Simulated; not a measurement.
A set of 12 reactions (redistribution), with CCSD(T)/CBS values in kJ/mol:

| reaction | ΔE |
| --- | --- |
| `[CH3][InH][Br]` + `N#[C][Al]([Cl])[Cl]` → `[CH3][InH][C]#N` + `[Cl][Al]([Cl])[Br]` | 3.9 |
| `ClBCCl` + `[CH3][Ga]([CH3])[TeH]` → `[CH3][Ga]([CH3])[BH]Cl` + `ClC[TeH]` | 195.3 |
| `[OH][Sc]([F])[F]` + `[F][GaH][O][SiH3]` → `[F][Sc]([F])[O][SiH3]` + `[OH][GaH][F]` | -7.6 |
| `CB(S)Br` + `CO[BH][ZnH]` → `COB(S)Br` + `C[BH][ZnH]` | 31.3 |
| `CBNBN` + `CC1N[SiH2]1` → `NBC1N[SiH2]1` + `CBNC` | 98.5 |
| `N[CH2][GeH2][SiH3]` + `C[SiH2]CC=S` → `[SiH3][SiH2]CC=S` + `[CH3][GeH2][CH2]N` | 28.5 |
| `B[SiH](C)N=C` + `CB(O)F` → `B[SiH](C)C` + `C=NB(O)F` | -1.9 |
| `C=[CH][SnH2][Br]` + `OBOCF` → `F[CH2][SnH2][Br]` + `C=COBO` | 48.8 |
| `CBNBN` + `BCC[SiH3]` → `BCBN` + `CBNC[SiH3]` | 90.6 |
| `[OH][AlH][SiH2][SeH]` + `[OH][Al]([F])[F]` → `[OH][AlH][SiH2]O` + `[F][Al]([F])[SeH]` | 12.5 |
| `C=C[SiH](Cl)N[SiH2]Cl` + `[Cl][GeH3]` → `C=C[SiH](Cl)Cl` + `Cl[SiH2][NH][GeH3]` | 27.2 |
| `CS[SiH](N)Cl` + `[CH3][SnH]([F])[SH]` → `N[SiH](S)Cl` + `C[S][SnH]([CH3])[F]` | 2.0 |

Gas-phase electronic energies from the program, PBE0-D4/def2-TZVP geometries. CCSD(T)/CBS is the MP2 limit (def2-TZVPP, def2-QZVPP) plus CCSD(T) − MP2 in def2-TZVPP, frozen cores. DFT in def2-TZVPP. B3LYP here is the variant with VWN-RPA as its local correlation; programs differ in this. def2 core potentials past Kr. For Br, Ga, Ge, In, Sc, Se, Sn, Te outer-core shells are correlated without core-valence functions, which leaves a few kJ/mol of doubt a bond. Scalar relativity is left out up to krypton. One conformer a species, not always the lowest.

(1) Give the mean, mean absolute and largest difference (level minus CCSD(T)/CBS, kJ/mol) for: PBE0-D4, ωB97X-V, ωB97M-V, PBE, PBE0, B3LYP, HF/def2-TZVPP, MP2/def2-TZVPP, SCS-MP2/def2-TZVPP, CCSD/def2-TZVPP, CCSD(T)/def2-TZVPP, SCS-MP2/def2-QZVPP, HF/CBS(def2), MP2/CBS(def2). (An estimate is asked.)

The largest T1 diagnostic in the set is 0.017, for `[OH][Sc]([F])[F]` (customary mark 0.02).

CCSD(T)/CBS is a level of theory with its own doubt, and the functionals carry their triple-zeta basis error, so these figures describe this set and don't rank the functionals.

Answers

(1) The calculation gave: 
```json
{"level": "PBE0-D4", "mean": "-0.6", "mean absolute": "3.4", "largest": "-8.4"}
{"level": "ωB97X-V", "mean": "-0.5", "mean absolute": "2.3", "largest": "-5.1"}
{"level": "ωB97M-V", "mean": "0.5", "mean absolute": "2.9", "largest": "5.1"}
{"level": "PBE", "mean": "-3.4", "mean absolute": "5.1", "largest": "-15.7"}
{"level": "PBE0", "mean": "-1.3", "mean absolute": "3.4", "largest": "-9.6"}
{"level": "B3LYP", "mean": "-0.9", "mean absolute": "4.1", "largest": "-11.9"}
{"level": "HF/def2-TZVPP", "mean": "3.5", "mean absolute": "6.7", "largest": "16.6"}
{"level": "MP2/def2-TZVPP", "mean": "2.2", "mean absolute": "2.9", "largest": "10.2"}
{"level": "SCS-MP2/def2-TZVPP", "mean": "1.2", "mean absolute": "1.5", "largest": "3.9"}
{"level": "CCSD/def2-TZVPP", "mean": "0.6", "mean absolute": "1.5", "largest": "3.3"}
{"level": "CCSD(T)/def2-TZVPP", "mean": "0.3", "mean absolute": "1.5", "largest": "-3.2"}
{"level": "SCS-MP2/def2-QZVPP", "mean": "0.9", "mean absolute": "1.2", "largest": "2.4"}
{"level": "HF/CBS(def2)", "mean": "3.2", "mean absolute": "6.5", "largest": "14.8"}
{"level": "MP2/CBS(def2)", "mean": "2.0", "mean absolute": "2.3", "largest": "8.1"}
```

Wall-clock times of runs on species here (4 to 15 atoms): PBE0-D4/def2-TZVPP single point (47 runs), 1.1 to 6.5 s each on 2 to 4 threads, plus one NVIDIA H100 GPU for 2 of the runs; B97M-V/def2-TZVPP single point (38 runs), 2.5 to 15 s each on 2 to 4 threads, plus one NVIDIA H100 GPU for one of the runs; wB97M-V/def2-TZVPP single point (47 runs), 3.5 to 22 s each on 2 to 4 threads, plus one NVIDIA H100 GPU for 2 of the runs; CCSD(T)/def2-QZVPP single point (2 runs), 19 to 29 s each on one NVIDIA H100 GPU, with 2 threads; PBE0-D4/def2-TZVP relaxation (47 runs), 4.6 s to 3.3 min each on 2 to 4 threads, plus one NVIDIA H100 GPU for 4 of the runs; PBE0-D4/def2-TZVP vibrational analysis (38 runs), 14 s to 3.9 min each on 2 to 4 threads, plus one NVIDIA H100 GPU for 3 of the runs. They ran on various AMD EPYC, Arm Neoverse and Intel Xeon processors (where recorded). Some hosts and some GPUs were shared with other jobs. The program was a development build.
